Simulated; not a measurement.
`[NH2][Sn]([NH2])([NH2])[NH2]` + `CO[SiH2][SiH3]` → `[NH2][SnH]([NH2])[NH2]` + `CO[SiH2][SiH2]N`  (redistribution)

Gas-phase electronic energies from the program, PBE0-D4/def2-TZVP geometries. CBS: MP2 limit from def2 TZ/QZ plus the TZ coupled-cluster correction, frozen cores. DFT in def2-TZVPP. B3LYP here is the variant with VWN-RPA as its local correlation; programs differ in this. Elements past krypton have def2 core potentials. For Sn outer-core shells are correlated without core-valence functions, which leaves a few kJ/mol of doubt a bond. One conformer a species, not always the lowest.

```csv
level,ΔE (kJ/mol),difference from CCSD(T)/CBS
PBE-D4,-23.1,-3.9
r2SCAN-D4,-24.2,-5.0
PBE0-D4,-26.0,-6.8
B3LYP-D4,-25.4,-6.2
ωB97X-V,-24.2,-5.0
ωB97M-V,-26.6,-7.4
B2PLYP,-21.4,-2.2
PBE,-22.2,-3.0
r2SCAN,-23.9,-4.7
PBE0,-25.2,-6.0
B3LYP,-23.9,-4.7
HF/def2-TZVPP,-26.3,-7.1
MP2/def2-TZVPP,-17.8,1.4
SCS-MP2/def2-TZVPP,-17.9,1.3
CCSD/def2-TZVPP,-20.2,-1.0
CCSD(T)/def2-TZVPP,-18.3,0.9
HF/def2-QZVPP,-26.6,-7.4
MP2/def2-QZVPP,-18.5,0.7
SCS-MP2/def2-QZVPP,-18.6,0.6
HF/CBS(def2),-26.7,-7.5
MP2/CBS(def2),-18.8,0.4
CCSD/CBS(def2),-21.1,-1.9
CCSD(T)/CBS,-19.2,0
```

Largest T1 diagnostic among the species: 0.012.

In def2-TZVPP, CCSD(T) changes the Hartree–Fock value by +8.0 kJ/mol (the triples alone add +1.9 kJ/mol) and MP2 changes it by +8.4 kJ/mol.

CCSD(T)/CBS has its own doubt, a few kJ/mol and more with outer-core shells, so smaller differences from it don't rank the levels.

Wall times of runs on species here (11 to 14 atoms): PBE-D4/def2-TZVPP single point (4 runs), 2.4 to 7 s each on 2 to 4 threads, plus one NVIDIA H100 GPU for one of the runs; PBE0-D4/def2-TZVP vibrational analysis (3 runs), 2.3 to 3.4 min each on 2 to 4 threads, plus one NVIDIA H100 GPU for one of the runs. They ran on various AMD EPYC and Intel Xeon processors (where recorded). Some hosts and some GPUs were shared with other jobs. The program was a development build.
